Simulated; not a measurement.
The numbers below are computed, except where a source is named.
Au4+, configuration [Xe] 4f14 5d7. Level of theory: Dirac Kohn-Sham, SOGGA, spin-unpolarised, spherical densities, point nucleus; open shells fill j = l - 1/2 first (a radial shooting solver on a logarithmic mesh with Libxc functionals).

Unscreened Slater integrals over Kohn-Sham orbitals (hartree). Large and small components are both included. Empty in this configuration: 6s1/2.

integral            value
F0(5d5/2,5d5/2)   0.64405
F2(5d5/2,5d5/2)   0.33964
F4(5d5/2,5d5/2)   0.22713
F0(5d5/2,5d3/2)   0.65288
F2(5d5/2,5d3/2)   0.34397
G2(5d5/2,5d3/2)   0.34351
G4(5d5/2,5d3/2)   0.22977
F0(5d5/2,5p3/2)   0.71782
F2(5d5/2,5p3/2)   0.36471
G1(5d5/2,5p3/2)   0.44588
G3(5d5/2,5p3/2)   0.27752
F0(5d5/2,5p1/2)   0.73778
G3(5d5/2,5p1/2)   0.25543
F0(5d5/2,6s1/2)   0.48136
G2(5d5/2,6s1/2)   0.11553
F0(5d3/2,5d3/2)   0.66219
F2(5d3/2,5d3/2)   0.34902
F0(5d3/2,5p3/2)   0.73089
F2(5d3/2,5p3/2)   0.37543
G1(5d3/2,5p3/2)   0.46548
G3(5d3/2,5p3/2)   0.28972
F0(5d3/2,5p1/2)   0.75235
G1(5d3/2,5p1/2)   0.43415
F0(5d3/2,6s1/2)   0.48429
G2(5d3/2,6s1/2)   0.10757
F0(5p3/2,5p3/2)   0.83086
F2(5p3/2,5p3/2)   0.44884
F0(5p3/2,5p1/2)   0.86537
G2(5p3/2,5p1/2)   0.45492
F0(5p3/2,6s1/2)   0.50467
G1(5p3/2,6s1/2)  0.048467
F0(5p1/2,5p1/2)   0.90647
F0(5p1/2,6s1/2)   0.51089
G1(5p1/2,6s1/2)  0.038944
F0(6s1/2,6s1/2)   0.41623

The calculation behind this took 0.24 s of wall time on one thread of Intel Xeon Platinum 8488C. The host was shared with other jobs.
